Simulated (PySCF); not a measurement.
Screening by computed properties: pick the candidate that meets the target.

Species are written as SMILES; each is one conformer at its optimised geometry, gas phase, non-relativistic unless stated. Electronic properties by PySCF.

Dipoles, sizes and rotational constants follow the conformer. The torsions of the flexible species, by atom-mapped SMILES:
- `[CH3:1][O:2][C@H:3]([C:4]([F:5])([F:6])[F:7])[C:8]([F:9])([F:10])[C:11](=[O:12])[Cl:13]`: C1–O2–C3–C4 -160°, O2–C3–C4–F5 170°, O2–C3–C8–F9 162°, C3–C8–C11–O12 -71°
- `[CH3:1][CH2:2]/[CH:3]=[CH:4]\[NH:5][C:6]([CH3:7])=[O:8]`: C1–C2–C3–C4 -94°, C3–C4–N5–C6 -179°, C4–N5–C6–C7 180°
- `[cH:1]1[cH:2][o:3][c:4](-[c:5]2[cH:6][cH:7][cH:8][o:9]2)[cH:10]1`: O3–C4–C5–C6 0°
- `[CH3:1][C:2](=[O:3])/[CH:4]=[CH:5]/[N:6]([CH3:7])[CH3:8]`: C1–C2–C4–C5 180°, C4–C5–N6–C7 3°
- `[CH:1]#[C:2][c:3]1[cH:4][s:5][c:6]([SiH2:7][O:8][CH:9]=[CH2:10])[cH:11]1`: S5–C6–Si7–O8 -31°, C6–Si7–O8–C9 69°, Si7–O8–C9–C10 6°
- `[F:1][CH2:2][c:3]1[cH:4][cH:5][cH:6][c:7]2[c:8]1[CH:9]=[CH:10][SiH2:11]2`: F1–C2–C3–C4 0°
- `[CH3:1][C@@H:2]1[C@H:3]([SiH3:4])[P@@:5]1(=[O:6])[C:7]([F:8])([F:9])[F:10]`: C3–P5–C7–F8 32°
- `[CH3:1][CH:2]([CH3:3])[O:4][Si@H:5]([CH2:6][Cl:7])[O:8][SiH3:9]`: C1–C2–O4–Si5 138°, C2–O4–Si5–C6 167°, O4–Si5–C6–Cl7 178°, O4–Si5–O8–Si9 132°

(1) Wanted: dipole moment below 1 D (PBE0/pcSseg-1) and HOMO energy above -6.5 eV (PBE0/pcSseg-1), at GFN2-xTB geometries. Which candidate meets both?
A. `c1coc(-c2ccco2)c1`
B. `C#Cc1csc([SiH2]OC=C)c1`
C. `CC(=O)/C=C/N(C)C`
D. `FCc1cccc2c1C=C[SiH2]2`
E. `CO[C@H](C(F)(F)F)C(F)(F)C(=O)Cl`
F. `CC/C=C\NC(C)=O`

(2) Wanted: HOMO–LUMO gap above 8 eV (PBE0/pcSseg-1) and smallest rotational constant below 0.56 GHz (GFN2-xTB), at GFN2-xTB geometries. Which candidate meets both?
A. `C[C@@H]1[C@H]([SiH3])[P@@]1(=O)C(F)(F)F`
B. `CC(C)O[Si@H](CCl)O[SiH3]`
C. `CC/C=C\NC(C)=O`
D. `c1coc(-c2ccco2)c1`
E. `CO[C@H](C(F)(F)F)C(F)(F)C(=O)Cl`

## Answers

(1) A. Computed values:
| species | dipole moment | HOMO energy |
| --- | --- | --- |
| c1coc(-c2ccco2)c1 | 0.00 D | -5.77 eV |
| C#Cc1csc([SiH2]OC=C)c1 | 0.47 D | -6.84 eV |
| FCc1cccc2c1C=C[SiH2]2 | 1.50 D | -6.67 eV |
| CO[C@H](C(F)(F)F)C(F)(F)C(=O)Cl | 2.38 D | -8.64 eV |
| CC/C=C\NC(C)=O | 3.81 D | -6.41 eV |
| CC(=O)/C=C/N(C)C | 5.36 D | -5.97 eV |

(2) B. Computed values:
| species | HOMO–LUMO gap | smallest rotational constant |
| --- | --- | --- |
| c1coc(-c2ccco2)c1 | 4.97 eV | 0.745 GHz |
| CC/C=C\NC(C)=O | 6.37 eV | 0.833 GHz |
| CO[C@H](C(F)(F)F)C(F)(F)C(=O)Cl | 6.57 eV | 0.526 GHz |
| C[C@@H]1[C@H]([SiH3])[P@@]1(=O)C(F)(F)F | 7.75 eV | 0.599 GHz |
| CC(C)O[Si@H](CCl)O[SiH3] | 8.13 eV | 0.424 GHz |

Time and hardware: 8 timed runs behind this (PBE0/pcSseg-1 NMR shielding; inputs of 16 to 22 atoms) took 24 s to 3.1 min of wall time each (median 44 s), on one thread of various AMD EPYC, Arm Neoverse and Intel Xeon processors (where recorded). Some hosts were shared, so the times are rough.
